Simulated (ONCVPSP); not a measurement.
PBE ONCV dataset for S (Z = 16), scalar-relativistic all-electron reference.

ONCVPSP 4.0.1 input, shortened (lines: element, Z, core and valence counts, functional; n l f; lmax; l rc ep ncon nbas qcut; lloc lpopt rc5 dvloc0; l nproj debl; icmod fcfact rcfact), PBE, scalar-relativistic:

```
  S 16.00    3    2        4      upf
    1    0    2.00
    2    0    2.00
    2    1    6.00
    3    0    2.00
    3    1    4.00
    1
    0    1.05    0.00    4    8    7.30
    1    1.65    0.00    4    8    6.00
    4    5    0.75    4.00
    0    2    2.20
    1    2    2.80
    1    0.60    0.00
```

All-electron outer shells of the reference configuration (PBE, scalar-relativistic, ld1.x):

```csv
shell,level (eV),outermost node (bohr),outermost maximum (bohr)
2s,-211.71,0.13,0.39
2p,-156.51,–,0.33
3s,-17.26,0.60,1.40
3p,-7.01,0.58,1.61
```

Task: Does the generator finish with these settings?

Result: No. ONCVPSP 4.0.1 stopped with "optimize: ERROR ps0norm > uunorm, code will stop": the continuity conditions at rc already need more norm inside rc than the all-electron wave has, so norm conservation cannot be met. It happened in the s channel.

Time and hardware: the ONCVPSP run behind this lasted 0.27 s of wall time on one thread (processor not recorded).
